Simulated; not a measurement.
The praseodymium ion Pr+, 58 electrons, occupied as [Xe] 4f3 6s1 (the NIST ground configuration). Method: scalar-relativistic Kohn-Sham, PBE, spin-polarised, spherical densities, finite nucleus; open shells are filled with parallel spins first (spin-orbit coupling, left out, can overturn this in heavy ions); Fermi nuclear charge, rms radius 4.8919 fm; computed with a radial shooting solver on a logarithmic mesh with Libxc functionals.

Local quantities along the radius. ELF = 1/(1 + alpha^2) is the electron localisation function; alpha = (tau - tau_W)/tau_unif compares the Pauli kinetic energy density with that of the uniform gas (summed over spins); -r V(r) is the screened charge that the Kohn-Sham potential of spin up presents (atomic units). tau is taken from the large components.

r (bohr),ELF,alpha,-r V(r)
0.001154,0.999,0.02399,58.68
0.001564,0.999,0.02479,58.54
0.002137,0.999,0.02661,58.35
0.002896,0.999,0.02984,58.10
0.003924,0.999,0.03538,57.77
0.005318,0.998,0.04503,57.32
0.007208,0.996,0.06274,56.72
0.009847,0.990,0.09941,55.90
0.01335,0.969,0.1797,54.87
0.01809,0.876,0.3766,53.54
0.02451,0.587,0.8390,51.86
0.03322,0.334,1.412,49.76
0.04502,0.422,1.171,47.22
0.06151,0.691,0.6685,44.11
0.08336,0.723,0.6185,40.52
0.113,0.438,1.132,36.39
0.1531,0.382,1.272,31.89
0.2075,0.703,0.6508,27.23
0.2835,0.675,0.6946,22.40
0.3842,0.210,1.941,17.80
0.5207,0.590,0.8340,13.69
0.7057,0.722,0.6206,9.916
0.9564,0.370,1.306,6.899
1.307,0.410,1.200,4.761
1.771,0.686,0.6769,3.360
2.4,0.409,1.202,2.423
3.252,0.168,2.224,1.919
4.408,0.603,0.8110,1.705
6.022,0.874,0.3805,1.486
8.161,0.699,0.6566,1.368
11.06,0.050,4.349,1.134

On this mesh the ELF has minima near r = 0.033, 0.13, 0.38, 1.1, 3.3 bohr, which separate the shells, and maxima near 0.072 (0.75), 0.24 (0.76), 0.61 (0.74), 1.8 (0.69), 6.0 (0.87).

The run behind this took 0.35 s (wall time) on one thread (processor not recorded).
